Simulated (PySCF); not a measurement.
A series of related molecules.

All values: CAM-B3LYP/def2-SVPD (PySCF) at PBE0-D3(BJ)/def2-SVP geometries, gas phase, one conformer each. Core orbitals are frozen in the response; Δα² is half the sum of the squared differences of the principal polarisabilities. Atoms past krypton carry effective core potentials. The calculation is non-relativistic apart from the core potentials, for bromine too.

Task: Rank by vertical ionisation energy (ΔSCF), highest first.
A. Au(PF3)F, `[F][Au]<-[P](F)(F)F`
B. Au(PF3)Cl, `F[P](F)(F)->[Au][Cl]`
C. Au(PF3)Br, `F[P](F)(F)->[Au][Br]`
D. Au(PF3)I, `F[P](F)(F)->[Au][I]`
E. Au(PF3)H, `[H][Au]<-[P](F)(F)F`
F. Au(PF3)(CN), `N#[C][Au]<-[P](F)(F)F`

Result: A (11.52 eV), F (11.39 eV), B (10.56 eV), E (10.13 eV), C (10.00 eV), D (9.25 eV).

Task: Rank by dipole moment, lowest first.
A. `F[P](F)(F)->[Au][Cl]` (Au(PF3)Cl)
B. `N#[C][Au]<-[P](F)(F)F` (Au(PF3)(CN))
C. `[OH][Au]<-[P](F)(F)F` (Au(PF3)(OH))
D. `F[P](F)(F)->[Au][Br]` (Au(PF3)Br)
E. `[H][Au]<-[P](F)(F)F` (Au(PF3)H)
F. `F[P](F)(F)->[Au][I]` (Au(PF3)I)

Result: E (1.96 D), C (2.94 D), F (3.81 D), D (4.12 D), A (4.34 D), B (6.73 D).

Task: Rank by mean static polarisability, lowest first.
A. Au(PF3)Br, `F[P](F)(F)->[Au][Br]`
B. Au(PF3)H, `[H][Au]<-[P](F)(F)F`
C. Au(PF3)(OH), `[OH][Au]<-[P](F)(F)F`
D. Au(PF3)I, `F[P](F)(F)->[Au][I]`
E. Au(PF3)F, `[F][Au]<-[P](F)(F)F`
F. Au(PF3)(CN), `N#[C][Au]<-[P](F)(F)F`

Result: E (7.82 Å³), B (8.66 Å³), C (8.88 Å³), F (10.24 Å³), A (11.75 Å³), D (14.13 Å³).

All values together:

```csv
SMILES,formula,μ (D),HOMO (eV),LUMO (eV),α (Å³),Δα (Å³),electrons,α per electron (Å³),ΔSCF removal energy (eV)
F[P](F)(F)->[Au][Cl],AuClF3P,4.34,-9.57,-0.95,10.36,6.85,138,0.075,10.56
[H][Au]<-[P](F)(F)F,AuF3HP,1.96,-9.15,-0.75,8.66,3.40,122,0.071,10.13
F[P](F)(F)->[Au][I],AuF3IP,3.81,-8.36,-0.98,14.13,10.29,174,0.081,9.25
[OH][Au]<-[P](F)(F)F,AuF3HOP,2.94,-9.17,-0.68,8.88,4.81,130,0.068,9.98
N#[C][Au]<-[P](F)(F)F,CAuF3NP,6.73,-10.38,-1.44,10.24,7.17,134,0.076,11.39
F[P](F)(F)->[Au][Br],AuBrF3P,4.12,-9.04,-0.95,11.75,8.21,156,0.075,10.00
[F][Au]<-[P](F)(F)F,AuF4P,4.28,-10.52,-0.83,7.82,3.61,130,0.060,11.52
```

Task: By how much does the ΔSCF value exceed −ε(HOMO) over the species that have both?

Result: By 0.81 to 1.01 eV, 0.95 eV on average, over 7 species.

Cost: 7 timed runs behind this (TDDFT CAM-B3LYP/def2-SVPD; inputs of 6 to 7 atoms) took 39 s to 2.1 min of wall time each (median 1.7 min), on one thread (processor not recorded).
